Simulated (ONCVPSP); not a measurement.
**Cutoff test, Pu (Z = 94), ONCV**

| Property | Result |
| --- | --- |
| Element | plutonium |
| Generator | ONCVPSP 4.0.1 |
| Type | optimised norm-conserving Vanderbilt (ONCV) |
| Functional | PBE |
| Relativity | scalar-relativistic |
| Frozen core | [Xe] 4f14 5d10 |
| Valence charge | 16 |
| Reference configuration | 5f5 6s2 6p6 6d1 7s2 |
| Partial waves | 6s+7s: rc 2.25 bohr, ncon 4, nbas 8, qcut 5.8 1/bohr, 2 projectors; 6p: rc 2.85 bohr, ncon 3, nbas 6, qcut 4 1/bohr, 2 projectors, debl 0.6 Ha; 6d: rc 4.00 bohr, ncon 3, nbas 8, qcut 4 1/bohr, 2 projectors, debl 1.8 Ha; 5f: rc 1.85 bohr, ncon 4, nbas 9, qcut 11.2 1/bohr, 1 projector |
| Local potential | polynomial inside 1.65 bohr (lpopt 5, dvloc0 2 Ha) |
| Core correction | Teter function fitted to the true core (icmod 2), fcfact 0.65 |

In the p channel the program set the typed energies aside and used -0.907, 0.250 Ha.

Question: For each optimised wave give the share of its norm inside rc, the residual kinetic energy above qcut (Ha) and the cutoffs (Ha) for errors of 10, 1, 0.1 and 0.01 mHa per electron.

Answer:

```csv
wave,norm inside rc,residual KE,10 mHa,1 mHa,0.1 mHa,0.01 mHa
6s,0.956,1.0e-06,8.8,11.5,13.5,15.3
7s,0.072,1.5e-06,7.1,10.7,13.2,15.4
6p,0.954,1.1e-06,4.1,5.3,6.4,7.2
p projector 2,0.072,2.7e-06,3.1,4.5,5.5,7.0
6d,0.758,2.3e-08,3.4,4.6,5.5,6.3
d projector 2,0.257,5.1e-06,4.8,6.3,7.0,7.8
5f,0.827,1.5e-08,35.1,41.9,47.5,52.1
```

The occupied waves need 42 Ha and 47 Ha for 1 and 0.1 mHa. Note: no bound ghost flagged; GHOST(+) flagged for d at 19.3 eV, s at 91.7 eV.

Time and hardware: the ONCVPSP run behind this took 6.4 s on one thread (processor not recorded).
